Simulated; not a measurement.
Es90+, configuration [He] 2s2 2p5 (the NIST ground configuration).

Method: Dirac Kohn-Sham, PBE, spin-unpolarised, spherical densities, finite nucleus; open shells fill j = l - 1/2 first; Fermi nuclear charge, rms radius 5.85 fm (estimated from 0.836 A^(1/3) + 0.57 fm); computed with a radial shooting solver on a logarithmic mesh with Libxc functionals.

Energy parts (eV):
part                       energy
total                  -559022.98
kinetic                 777620.82
electron-nucleus      -1359287.43
Hartree                  27895.86
exchange-correlation     -5252.24

Orbitals (lengths in bohr, moments of r in powers of bohr; <r^-3> diverges for s and p1/2):
| orbital | occ. | eigenvalue (eV) | <r^4> | <1/r> | <r^-3> | small-component weight |
|---|---|---|---|---|---|---|
| 1s1/2 | 2 | -149149.2 | 1.305e-07 | 140.7 | - | 1.52e-01 |
| 2s1/2 | 2 | -36407.29 | 0.00001581 | 36.87 | - | 3.73e-02 |
| 2p1/2 | 2 | -35772.50 | 8.659e-06 | 36.85 | - | 3.74e-02 |
| 2p3/2 | 3 | -29990.66 | 0.00001818 | 25.33 | 48570 | 3.10e-02 |

The highest occupied level is 2p3/2 at -29991 eV. The electron density at the nucleus is 1.066e+07 e/bohr^3. The density falls to 0.001 e/bohr^3 at r = 0.23 bohr. Summed over all electrons, <r^2> = 0.01954 bohr^2, which gives a Langevin (diamagnetic) susceptibility term of -0.0155 x 10^-6 cm^3/mol. For comparison, the ionisation energy in NIST's Atomic Spectra Database is 30100 eV (theoretical). In exact Kohn-Sham theory the highest level is minus the ionisation energy, but local and semilocal functionals leave it too shallow, through self-interaction and a potential that decays too fast; potentials with the right tail come closer.

Beside tabulated values, note that spin-unpolarised runs miss the spin-polarisation part of the exchange energy of open shells.

The run behind this took 0.04 s (wall time) on one thread (processor not recorded).
